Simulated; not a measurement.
Results of a calculation; reference values are marked as such.
The cadmium ion Cd4+, 44 electrons, occupied as [Ar] 3d10 4s1 4p6 4d8 5s1 (not the ground configuration). Level of theory: Dirac Kohn-Sham, RPBE, spin-unpolarised, spherical densities, finite nucleus; open shells fill j = l - 1/2 first; Fermi nuclear charge, rms radius 4.6087 fm (a radial shooting solver on a logarithmic mesh with Libxc functionals).

Unscreened Slater integrals over Kohn-Sham orbitals (cm^-1). Large and small components are both included.

| integral | value |
|---|---|
| F0(5s1/2,5s1/2) | 94672 |
| F0(5s1/2,4d5/2) | 113810 |
| G2(5s1/2,4d5/2) | 16946 |
| F0(5s1/2,4d3/2) | 114000 |
| G2(5s1/2,4d3/2) | 16535 |
| F0(5s1/2,4p3/2) | 116880 |
| G1(5s1/2,4p3/2) | 9312.1 |
| F0(4d5/2,4d5/2) | 177030 |
| F2(4d5/2,4d5/2) | 89973 |
| F4(4d5/2,4d5/2) | 59613 |
| F0(4d5/2,4d3/2) | 177870 |
| F2(4d5/2,4d3/2) | 90373 |
| G2(4d5/2,4d3/2) | 90313 |
| G4(4d5/2,4d3/2) | 59843 |
| F0(4d5/2,4p3/2) | 191330 |
| F2(4d5/2,4p3/2) | 97068 |
| G1(4d5/2,4p3/2) | 123200 |
| G3(4d5/2,4p3/2) | 76164 |
| F0(4d3/2,4d3/2) | 178710 |
| F2(4d3/2,4d3/2) | 90794 |
| F0(4d3/2,4p3/2) | 192390 |
| F2(4d3/2,4p3/2) | 97799 |
| G1(4d3/2,4p3/2) | 124270 |
| G3(4d3/2,4p3/2) | 76860 |
| F0(4p3/2,4p3/2) | 209820 |
| F2(4p3/2,4p3/2) | 110460 |

Run time: the calculation behind this took 0.11 s of wall time on one thread of AMD EPYC 7R43. The host was shared with other jobs.
